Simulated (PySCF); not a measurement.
Molecule: `C/C=C\C(=O)OC`, C$_{5}$H$_{8}$O$_{2}$.

Geometry (Å), atoms numbered from 1 in this order:
```xyz
15

C    -2.4369    0.1583    0.6462
C    -1.7965    0.4239   -0.6660
C    -0.4996    0.3214   -0.9589
C     0.5680   -0.0743   -0.0284
O     0.4627   -0.3747    1.1370
O     1.7552   -0.0628   -0.6670
C     2.8853   -0.4194    0.1115
H    -3.1976   -0.6136    0.5306
H    -2.9407    1.0592    0.9963
H    -1.7069   -0.1581    1.3828
H    -2.4738    0.7317   -1.4554
H    -0.1420    0.5393   -1.9548
H     3.7308   -0.4474   -0.5716
H     2.7340   -1.3957    0.5778
H     3.0536    0.3201    0.8980
```

Frames of a GFN2-xTB Langevin trajectory at 400 K; GIAO PBE0/pcSseg-1 shieldings in PySCF 2.14.0 with density-fitted response routines, gas phase, non-relativistic; equivalent atoms averaged within each frame.

Chemical shifts δ = σref − σ; TMS for ¹³C (186.93 ppm), ¹H (31.72 ppm); H2O for ¹⁷O (336.08 ppm), all at this level. The references are static minima.

**Question.** How do the shifts (ppm) fluctuate along the trajectory?

**Answer.** 
```csv
time (fs),C4,C2,C3,C7,C1,O5,O6,H11,H12,H13/H14/H15
250,175.5,162.5,126.6,55.4,20.9,424.9,208.5,7.08,5.91,4.06
425,166.4,166.3,142.5,51.2,23.6,411.3,171.3,7.41,5.95,4.67
625,183.8,166.4,127.9,45.9,22.3,426.7,204.2,6.38,4.95,4.52
800,174.4,166.4,127.9,52.6,19.5,451.5,206.8,7.23,5.92,4.39
1000,166.7,158.0,138.1,52.7,22.4,385.6,210.5,6.96,6.96,4.17
mean of frames,173.4,163.9,132.6,51.6,21.7,420.0,200.3,7.01,5.94,4.36
standard deviation,7.2,3.7,7.2,3.5,1.6,24.1,16.4,0.39,0.71,0.25
```

5 frames give an uncertainty of the mean of about the standard deviation over 2.2 at best, since frames this close in time may not be independent; classical motion lacks zero-point vibration, and the reference would need the same averaging.

Cost: 5 timed runs behind this (PBE0/pcSseg-1 NMR shielding; inputs of 15 atoms) took 12 to 15 s of wall time each (median 14 s), on one thread of Intel Xeon Platinum 8581C. The hosts were shared, so the times are rough.
